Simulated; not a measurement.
Basis-set extrapolation for C2H8BN (`BN(C)C`) (PBE0-D4/def2-TZVP geometry, frozen core, the Gaussian-basis code of the program). Multiplicity 1, RHF reference.

```
                      def2-TZVPP   def2-QZVPP
                 HF  -159.607107  -159.615132
    MP2 correlation    -0.674071    -0.717188
CCSD(T) correlation    -0.745741      not run
```

Energies in hartree. Use E(X) = E(∞) + A·exp(−7.88·√X) for Hartree–Fock and E(X) = E(∞) + B·X^(−2.97) for correlation, with X = 3 and 4, and add CCSD(T) minus MP2 of the smaller set to the MP2 limit.

Task: What is the CCSD(T) energy at the basis-set limit?

Result: HF limit: -159.615132 + (-0.008025) × 0.13774 = -159.61624. MP2 limit: -0.717188 + (-0.043117) × 0.74074 = -0.74913. Higher-order term: -0.745741 − (-0.674071) = -0.07167. Total: -160.43704 hartree, 221.0 kJ/mol below CCSD(T)/def2-TZVPP.

Wall-clock times of runs on this molecule (12 atoms): PBE0-D4/def2-TZVPP single point, 6 s; PBE0-D4/def2-TZVP vibrational analysis, 5 min. They ran on 2 threads (processor not recorded). The program was a development build.
